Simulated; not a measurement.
All-electron atom: the neptunium ion Np2+ in [Rn] 5f4.75 7s0.25 (fractional occupations, a model configuration).

Method: scalar-relativistic Kohn-Sham, BLYP, spin-polarised, spherical densities, finite nucleus; open shells are filled with parallel spins first (spin-orbit coupling, left out, can overturn this in heavy ions); Fermi nuclear charge, rms radius 5.7436 fm; computed with a radial shooting solver on a logarithmic mesh with Libxc functionals.

Energy parts (eV):
part                       energy
total                  -782301.53
kinetic                 922939.96
electron-nucleus      -1981848.17
Hartree                 289726.05
exchange-correlation    -13119.37

Orbitals (lengths in bohr, moments of r in powers of bohr; <r^-3> diverges for s and p1/2):
| orbital | occ. | eigenvalue (eV) | <r^2> | <r^4> | <r^-3> | <1/r> |
|---|---|---|---|---|---|---|
| 1s up | 1 | -119044.5 | 0.0002540 | 1.850e-07 | - | 125.0 |
| 1s down | 1 | -119044.5 | 0.0002540 | 1.850e-07 | - | 125.0 |
| 2s up | 1 | -22362.67 | 0.003789 | 0.00002520 | - | 29.47 |
| 2s down | 1 | -22362.66 | 0.003789 | 0.00002520 | - | 29.47 |
| 2p up | 3 | -18525.01 | 0.003404 | 0.00002316 | 49750 | 24.49 |
| 2p down | 3 | -18525.00 | 0.003404 | 0.00002316 | 49750 | 24.49 |
| 3s up | 1 | -5674.810 | 0.02426 | 0.0008881 | - | 10.86 |
| 3s down | 1 | -5674.386 | 0.02426 | 0.0008880 | - | 10.86 |
| 3p up | 3 | -4611.733 | 0.02611 | 0.001067 | 12120 | 9.458 |
| 3p down | 3 | -4611.291 | 0.02611 | 0.001066 | 12120 | 9.459 |
| 3d up | 5 | -3701.166 | 0.02176 | 0.0008246 | 1334 | 8.765 |
| 3d down | 5 | -3700.822 | 0.02176 | 0.0008244 | 1334 | 8.765 |
| 4s up | 1 | -1463.304 | 0.1118 | 0.01785 | - | 4.743 |
| 4s down | 1 | -1463.020 | 0.1118 | 0.01786 | - | 4.742 |
| 4p up | 3 | -1115.971 | 0.1308 | 0.02491 | 3203 | 4.163 |
| 4p down | 3 | -1115.733 | 0.1308 | 0.02490 | 3203 | 4.162 |
| 4d up | 5 | -770.6199 | 0.1425 | 0.03122 | 322.1 | 3.760 |
| 4d down | 5 | -770.3606 | 0.1425 | 0.03120 | 322.0 | 3.760 |
| 4f up | 7 | -406.5105 | 0.1412 | 0.03544 | 72.28 | 3.418 |
| 4f down | 7 | -406.0988 | 0.1411 | 0.03534 | 72.27 | 3.418 |
| 5s up | 1 | -335.7041 | 0.4775 | 0.3194 | - | 2.144 |
| 5s down | 1 | -334.2920 | 0.4757 | 0.3169 | - | 2.149 |
| 5p up | 3 | -227.8901 | 0.6091 | 0.5297 | 764.2 | 1.846 |
| 5p down | 3 | -226.0109 | 0.6061 | 0.5247 | 770.1 | 1.852 |
| 5d up | 5 | -115.5853 | 0.8495 | 1.092 | 62.54 | 1.531 |
| 5d down | 5 | -113.2277 | 0.8451 | 1.083 | 63.19 | 1.537 |
| 5f up | 4.75 | -16.1321 | 2.499 | 13.97 | 5.957 | 0.9466 |
| 5f down | 0 | -13.7472 | 2.760 | 18.39 | 5.735 | 0.9244 |
| 6s up | 1 | -62.0399 | 2.324 | 7.756 | - | 0.9135 |
| 6s down | 1 | -59.5618 | 2.357 | 8.013 | - | 0.9065 |
| 6p up | 3 | -36.3866 | 3.574 | 19.03 | 121.5 | 0.7234 |
| 6p down | 3 | -34.4456 | 3.681 | 20.36 | 116.3 | 0.7118 |
| 7s up | 0.25 | -15.1082 | 13.53 | 260.7 | - | 0.3599 |
| 7s down | 0 | -14.5539 | 14.12 | 283.5 | - | 0.3511 |

The highest occupied level is 7s up at -15.108 eV. Summed over all electrons, <r^2> = 59.63 bohr^2, which gives a Langevin (diamagnetic) susceptibility term of -47.2 x 10^-6 cm^3/mol. The spin density at the nucleus is 43.75 e/bohr^3 (1s 0.20, 2s -1.20, 3s -10.04, 4s 9.81, 5s -44.04, 6s 30.04, 7s 58.99). Spin moment in Bohr magnetons: 5.

Run time: the calculation behind this needed 0.34 s (wall time) on one thread (processor not recorded).
